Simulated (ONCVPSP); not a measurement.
Plane-wave convergence, ONCV potential for Md

* Element: mendelevium (Md)
* Generator: ONCVPSP 4.0.1
* Type: optimised norm-conserving Vanderbilt (ONCV)
* Functional: LDA (Perdew-Wang 92)
* Relativity: non-relativistic
* Frozen core: [Xe] 4f14
* Valence charge: 33
* Reference configuration: 5d10 5f13 6s2 6p6 7s1.5 (charge +0.5)
* Partial waves: 6s+7s: rc 2.70 bohr, ncon 3, nbas 8, qcut 3.7 1/bohr, 2 projectors; 6p: rc 2.80 bohr, ncon 4, nbas 8, qcut 4 1/bohr, 2 projectors, debl 2.4 Ha; 5d: rc 1.26 bohr, ncon 3, nbas 8, qcut 20.2 1/bohr, 3 projectors, debl 0.8 Ha; 5f: rc 0.90 bohr, ncon 5, nbas 9, qcut 13.2 1/bohr, 3 projectors, debl 0.3 Ha
* Local potential: polynomial inside 0.60 bohr (lpopt 1, dvloc0 2 Ha)
* Core correction: Teter function, fcfact 2, rcfact 1.6

In the d channel the program set the typed energies aside and used -5.453, 0.250, 1.050 Ha. In the f channel the program set the typed energies aside and used -0.658, 0.250, 0.550 Ha.

Question: For each optimised wave give the share of its norm inside rc, the residual kinetic energy above qcut (Ha) and the cutoffs (Ha) for errors of 10, 1, 0.1 and 0.01 mHa per electron.

Answer:

| wave | norm inside rc | residual KE | 10 mHa | 1 mHa | 0.1 mHa | 0.01 mHa |
| --- | --- | --- | --- | --- | --- | --- |
| 6s | 0.980 | 6.4e-06 | 2.2 | 3.1 | 4.1 | 6.7 |
| 7s | 0.108 | 3.2e-05 | 1.8 | 2.8 | 5.9 | 14.8 |
| 6p | 0.951 | 7.1e-06 | 4.5 | 5.8 | 6.9 | 7.9 |
| p projector 2 | 0.161 | 4.8e-05 | 4.4 | 5.7 | 7.4 | 28.8 |
| 5d | 0.967 | 2.0e-10 | 50.5 | 59.4 | 66.9 | 80.7 |
| d projector 2 | 0.024 | 2.2e-11 | 36.9 | 50.6 | 64.5 | 90.3 |
| d projector 3 | 0.049 | 4.3e-11 | 41.9 | 55.9 | 75.7 | 115.1 |
| 5f | 0.483 | 5.5e-03 | 81.6 | 214.0 | 386.5 | 430.5 |
| f projector 2 | 0.008 | 1.1e-04 | 44.8 | 68.4 | 87.4 | 143.1 |
| f projector 3 | 0.012 | 1.9e-04 | 50.4 | 73.1 | 91.9 | 153.5 |

The occupied waves need 214 Ha and 387 Ha for 1 and 0.1 mHa. Rows with under 1 % of the norm inside rc give no meaningful cutoff. Note: ghosts flagged at negative energy: s at -921.1 eV, s at -124.4 eV, p at -565.8 eV, f at -557.8 eV; GHOST(+) flagged for p at 81.3 eV. A true bound ghost makes a file unfit for plane-wave use.

The ONCVPSP run behind this took 7.3 s (wall time) on one thread (processor not recorded).
